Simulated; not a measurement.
AlMe2Cl (C₂H₆AlCl). The state is a singlet with charge 0. Geometry PBE-D4/def2-SVP.

```tsv
atom	x (Å)	y (Å)	z (Å)
Al1	0.130	0.397	0.480
C2	0.626	0.962	-1.328
H3	-0.278	1.069	-1.965
H4	1.268	0.200	-1.819
H5	1.168	1.929	-1.339
C6	-0.740	-1.302	0.914
H7	-0.065	-2.155	0.685
H8	-1.654	-1.451	0.298
H9	-1.027	-1.373	1.982
Cl10	0.572	1.725	2.092
```

Estimate the orbital energies around the gap (eV) with r2SCAN-D4/def2-TZVP, B97M-V/def2-TZVP, PBE0-D4/def2-SVP, PBE0-D4/def2-TZVP, CAM-B3LYP-D4/def2-TZVP.


| orbital | r2SCAN-D4/def2-TZVP | B97M-V/def2-TZVP | PBE0-D4/def2-SVP | PBE0-D4/def2-TZVP | CAM-B3LYP-D4/def2-TZVP |
| --- | --- | --- | --- | --- | --- |
| HOMO−13 | -70.94 | -71.88 | -74.10 | -73.87 | -75.30 |
| HOMO−12 | -70.83 | -71.77 | -73.99 | -73.78 | -75.20 |
| HOMO−11 | -20.56 | -21.04 | -22.03 | -22.18 | -23.82 |
| HOMO−10 | -17.75 | -18.01 | -18.94 | -19.18 | -20.82 |
| HOMO−9 | -17.52 | -17.79 | -18.69 | -18.94 | -20.56 |
| HOMO−8 | -10.32 | -10.39 | -11.39 | -11.49 | -12.98 |
| HOMO−7 | -10.12 | -10.18 | -11.18 | -11.25 | -12.75 |
| HOMO−6 | -10.08 | -10.14 | -11.17 | -11.24 | -12.73 |
| HOMO−5 | -9.93 | -9.99 | -11.00 | -11.08 | -12.56 |
| HOMO−4 | -9.91 | -9.97 | -10.96 | -11.03 | -12.49 |
| HOMO−3 | -8.14 | -8.21 | -9.11 | -9.17 | -10.56 |
| HOMO−2 | -8.05 | -8.10 | -8.97 | -9.09 | -10.51 |
| HOMO−1 | -8.02 | -8.07 | -8.90 | -9.06 | -10.45 |
| HOMO | -6.92 | -6.99 | -7.84 | -7.91 | -9.28 |
| LUMO | -1.12 | -1.26 | -0.60 | -0.68 | 0.25 |
| LUMO+1 | -0.32 | -0.69 | 0.25 | -0.06 | 0.73 |
| LUMO+2 | 1.23 | 0.93 | 1.97 | 1.43 | 2.29 |
| LUMO+3 | 1.61 | 1.04 | 2.34 | 1.61 | 2.34 |
| LUMO+4 | 2.64 | 2.05 | 3.44 | 2.61 | 3.38 |
| LUMO+5 | 2.73 | 2.18 | 3.62 | 2.73 | 3.49 |

Wall times with 10 atoms in the input: PBE0-D4/def2-SVP single point, 1 s; PBE0-D4/def2-TZVP single point, 1.9 s; CAM-B3LYP-D4/def2-TZVP single point, 2.1 s; r2SCAN-D4/def2-TZVP single point, 3.4 s; B97M-V/def2-TZVP single point, 6 s. They ran on 4 threads of Arm Neoverse V1. Launch command: `dft run in.yaml --threads 4 --pin off --events-out ev --progress --plain --max-ram 3916MiB`. Each time covers all that its run computed. The hosts were shared with other jobs. The program was a development build.
